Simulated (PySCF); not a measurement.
1,4-dioxane (C4H8O2), SMILES C1COCCO1, here in the twist-boat conformation (D2, no centre of inversion), not the chair that the real molecule takes. Atoms are numbered in the order given.

```xyz
14

C      1.1343    -0.6747     0.3502
C      1.1343     0.6747    -0.3502
O      0.0000     1.4457     0.0000
C     -1.1343     0.6747     0.3502
C     -1.1343    -0.6747    -0.3502
O      0.0000    -1.4457     0.0000
H      2.0310    -1.2489     0.0660
H      1.1717    -0.5180     1.4464
H      2.0310     1.2489    -0.0660
H      1.1717     0.5180    -1.4464
H     -1.1717     0.5180     1.4464
H     -2.0310     1.2489     0.0660
H     -2.0310    -1.2489    -0.0660
H     -1.1717    -0.5180    -1.4464
```

The structure is a stationary point at ωB97X-D3(BJ)/def2-SVP. Only this twist-boat conformer was computed; the chair lies lower in energy.

These are M06-2X/def2-TZVP in PySCF values and carry that method's errors.

ESP charges are fitted to the potential on shells at 1.4 to 2.0 van der Waals radii. Atomic charges (e):

| atom | ESP fit | Löwdin |
|---|---|---|
| C1 | 0.00 | ? |
| C2 | 0.00 | ? |
| O3 | -0.36 | ? |
| C4 | 0.00 | ? |
| C5 | 0.00 | ? |
| O6 | -0.36 | ? |
| H7 | 0.08 | ? |
| H8 | 0.10 | ? |
| H9 | 0.08 | ? |
| H10 | 0.10 | ? |
| H11 | 0.10 | ? |
| H12 | 0.08 | ? |
| H13 | 0.08 | ? |
| H14 | 0.10 | ? |

Some entries are withheld; supply them. (The exact figures need the calculation; the answer reports its results.)


- C1, Löwdin: -0.33
- C2, Löwdin: -0.33
- O3, Löwdin: 0.14
- C4, Löwdin: -0.33
- C5, Löwdin: -0.33
- O6, Löwdin: 0.14
- H7, Löwdin: 0.13
- H8, Löwdin: 0.13
- H9, Löwdin: 0.13
- H10, Löwdin: 0.13
- H11, Löwdin: 0.13
- H12, Löwdin: 0.13
- H13, Löwdin: 0.13
- H14, Löwdin: 0.13

Give the Mayer and Wiberg (Löwdin basis) orders of the bonds. (Estimate from the structure and the level; the computed values follow.)


```json
[
 {"bond": "C1–C2", "Mayer": "0.96", "Wiberg": "1.25"},
 {"bond": "C2–O3", "Mayer": "0.97", "Wiberg": "1.47"},
 {"bond": "O3–C4", "Mayer": "0.97", "Wiberg": "1.47"},
 {"bond": "C4–C5", "Mayer": "0.96", "Wiberg": "1.25"},
 {"bond": "C1–O6", "Mayer": "0.97", "Wiberg": "1.47"},
 {"bond": "C5–O6", "Mayer": "0.97", "Wiberg": "1.47"},
 {"bond": "C1–H7", "Mayer": "0.96", "Wiberg": "0.87"},
 {"bond": "C1–H8", "Mayer": "0.97", "Wiberg": "0.87"},
 {"bond": "C2–H9", "Mayer": "0.96", "Wiberg": "0.87"},
 {"bond": "C2–H10", "Mayer": "0.97", "Wiberg": "0.87"},
 {"bond": "C4–H11", "Mayer": "0.97", "Wiberg": "0.87"},
 {"bond": "C4–H12", "Mayer": "0.96", "Wiberg": "0.87"},
 {"bond": "C5–H13", "Mayer": "0.96", "Wiberg": "0.87"},
 {"bond": "C5–H14", "Mayer": "0.97", "Wiberg": "0.87"}
]
```
